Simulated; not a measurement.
Input file:

```yaml
crystal:
  periodic: [false, false, false]
  atoms:
    - { symbol: In, position_ang: [0.0, 0.0, 0.0] }
    - { symbol: Cl, position_ang: [0.0, 0.0, 2.79] }
    - { symbol: O, position_ang: [1.7233, 0.0, -0.995] }
    - { symbol: H, position_ang: [2.0232, -0.9519, -1.1499] }
    - { symbol: O, position_ang: [-1.7233, 0.0, -0.995] }
    - { symbol: H, position_ang: [-2.233, -0.8467, -0.7865] }
    - { symbol: Si, position_ang: [0.1268, 2.6826, 0.8924] }
    - { symbol: H, position_ang: [0.7031, 2.7235, 2.2332] }
    - { symbol: H, position_ang: [0.9611, 3.4605, -0.019] }
    - { symbol: H, position_ang: [-1.2181, 3.2499, 0.9239] }
    - { symbol: H, position_ang: [0.0735, 1.5551, 2.2409] }
basis:
  gaussian: { orbitals: def2-SVP }
hamiltonian:
  xc: r2scan
  dispersion: d4
relax:
  f_tol: 0.15
  max_steps: 25
  restrain:
    - { distance: [0, 6], at: 2.53, k: 30.0 }
    - { distance: [10, 1], at: 1.37, k: 30.0 }
    - { distance: [0, 1], at: 3.64, k: 30.0 }
    - { distance: [10, 6], at: 2.66, k: 30.0 }
```

Command:

```bash
$ dft run input.yaml --threads 4 --pin off --max-ram 5120MiB --backend cpu --events-out ev --progress --plain --runs-dir out
```

Hardware: 4 threads of Arm Neoverse V2, with other jobs on the host.

Q: Roughly how long does this run take, and how much memory?

A: 43 s, with a peak of 0.21 GiB, for 15 ionic steps.
